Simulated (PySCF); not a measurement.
Job file and geometry (Å, from PBE0-D3(BJ)/def2-SVP) of an NMR shielding run on SMILES C=CC[C](C)(C)[GeH]1[CH2]C[CH2]1, C$_{9}$H$_{18}$Ge, GIAO B97-2/pcSseg-1 NMR shielding, non-relativistic, gas phase in PySCF; density fitting, a coarse starting grid and PySCF grid level 2 are the driver's defaults:

```
$ OMP_NUM_THREADS=1 python probes_run.py task.json out

{"job": {"kind": "nmr", "xc": "B97-2", "basis": "pcSseg-1", "pop": false}, "charge": 0, "multiplicity": 1}
C      1.523671     2.321850     0.269513
C      0.489978     1.488819     0.139860
C      0.310419     0.499585    -0.968189
C      0.409251    -0.984028    -0.558364
C      1.798620    -1.302034    -0.008975
C      0.119923    -1.848504    -1.784409
Ge    -0.934290    -1.411510     0.842150
C     -2.832220    -1.261689     0.290123
C     -2.836873    -2.792535     0.047462
C     -1.607619    -3.273984     0.858041
H      1.595338     3.021288     1.106736
H      2.336921     2.336413    -0.463650
H     -0.299908     1.516015     0.902134
H     -0.676072     0.665094    -1.438033
H      1.064687     0.689937    -1.754712
H      2.045112    -0.683570     0.867565
H      2.569828    -1.108491    -0.776593
H      1.885304    -2.360821     0.284021
H     -0.882062    -1.653635    -2.199335
H      0.852097    -1.635976    -2.583488
H      0.187673    -2.922966    -1.553696
H     -0.523036    -0.803809     2.203949
H     -3.465847    -0.970600     1.142209
H     -3.112288    -0.637424    -0.571002
H     -3.782505    -3.291484     0.320135
H     -2.675521    -2.998051    -1.023241
H     -1.875438    -3.569564     1.884556
H     -1.023531    -4.090611     0.410145
```

**Question.** Write the output of this run.

**Answer.** 
```
coarse grid: 98536 points
cycle   1  E = -2430.7873163893  dE =  1.041e-01  |g| = 9.113e-01  |ddm| = 4.691e+00
cycle   2  E = -2430.7197239368  dE =  6.759e-02  |g| = 1.026e+00  |ddm| = 1.345e+00
cycle   3  E = -2430.9008206793  dE = -1.811e-01  |g| = 1.113e-01  |ddm| = 8.725e-01
cycle   4  E = -2430.9033761933  dE = -2.556e-03  |g| = 4.563e-02  |ddm| = 1.519e-01
cycle   5  E = -2430.9039184068  dE = -5.422e-04  |g| = 6.920e-03  |ddm| = 4.847e-02
cycle   6  E = -2430.9039283618  dE = -9.955e-06  |g| = 3.132e-03  |ddm| = 1.048e-02
final grid: 210608 points
cycle   7  E = -2430.9038203149  dE =  4.177e-06  |g| = 5.244e-03  |ddm| = 9.190e-03
cycle   8  E = -2430.9038041941  dE =  1.612e-05  |g| = 9.425e-03  |ddm| = 1.294e-02
cycle   9  E = -2430.9038273538  dE = -2.316e-05  |g| = 6.262e-04  |ddm| = 8.435e-03
cycle  10  E = -2430.9038274545  dE = -1.007e-07  |g| = 9.199e-05  |ddm| = 7.133e-04
cycle  11  E = -2430.9038274560  dE = -1.505e-09  |g| = 1.313e-05  |ddm| = 8.452e-05
cycle  12  E = -2430.9038274561  dE = -3.638e-11  |g| = 8.040e-06  |ddm| = 2.134e-05
converged SCF energy = -2430.9038274561

GIAO shielding tensors (ppm)
atom      isotropic    diamagn.    paramagn.     s11        s22        s33       span
  0 C       61.953     254.415    -192.462    -50.326     84.442    151.743    202.069
  1 C       40.732     258.137    -217.404    -79.941     46.393    155.745    235.686
  2 C      134.669     248.545    -113.876    112.973    135.038    155.996     43.023
  3 C      155.819     248.104     -92.285    148.860    158.438    160.159     11.298
  4 C      158.889     247.605     -88.716    139.745    154.904    182.019     42.274
  5 C      155.429     247.948     -92.520    139.997    142.232    184.056     44.059
  6 Ge    1323.339    2757.301   -1433.962   1230.989   1350.341   1388.687    157.698
  7 C      166.159     252.026     -85.868    141.488    167.048    189.940     48.452
  8 C      156.607     253.285     -96.678    133.773    167.198    168.849     35.075
  9 C      166.164     257.204     -91.040    141.947    166.430    190.114     48.168
 10 H       26.097      29.868      -3.771     22.748     24.770     30.772      8.025
 11 H       26.110      31.569      -5.459     22.158     25.109     31.064      8.907
 12 H       25.552      34.319      -8.766     22.105     23.425     31.128      9.024
 13 H       28.874      33.809      -4.935     25.549     28.255     32.818      7.268
 14 H       29.765      34.447      -4.681     25.479     29.078     34.740      9.261
 15 H       29.867      31.876      -2.010     26.086     27.938     35.576      9.491
 16 H       30.831      31.682      -0.851     27.235     27.499     37.759     10.524
 17 H       30.369      31.746      -1.377     25.457     29.244     36.406     10.949
 18 H       29.914      32.360      -2.446     25.172     29.106     35.463     10.291
 19 H       30.459      31.029      -0.570     26.325     28.020     37.031     10.706
 20 H       29.874      32.091      -2.217     25.170     28.789     35.664     10.494
 21 H       26.354      31.318      -4.964     19.568     23.061     36.434     16.867
 22 H       29.706      31.773      -2.067     25.866     27.136     36.118     10.252
 23 H       29.968      32.732      -2.765     25.700     27.742     36.461     10.761
 24 H       29.159      27.226       1.933     23.888     26.280     37.308     13.420
 25 H       29.220      30.982      -1.762     26.624     27.255     33.781      7.157
 26 H       29.710      31.609      -1.899     26.000     26.916     36.215     10.215
 27 H       30.002      32.326      -2.324     25.526     27.686     36.793     11.268
```

**Question.** Turn these shieldings into chemical shifts. References, each an isolated molecule treated in the same way: ¹³C (σref 183.69) and ¹H (σref 31.38) vs TMS; ⁷³Ge (σref 1321.30) against GeMe4.

**Answer.** Averaging equivalent atoms: C 1: 143.0; C 0: 121.7; C 2: 49.0; C 3: 27.9; C 8: 27.1; C 4/5: 26.5; C 7/9: 17.5; Ge 6: -2; H 12: 5.82; H 10: 5.28; H 11: 5.26; H 21: 5.02; H 24: 2.22; H 25: 2.15; H 13/14: 2.06; H 22/26: 1.67; H 23/27: 1.39; H 15/16/17/18/19/20: 1.16 ppm. 

Relativistic effects, spin–orbit coupling among them, are left out; they matter for Ge and for the light atoms bonded to it.

Size and cost of the density-fitted run: 284 basis functions, 3.5 min wall time on 1 thread of an AMD EPYC, shared host; peak memory 1.4 GiB.
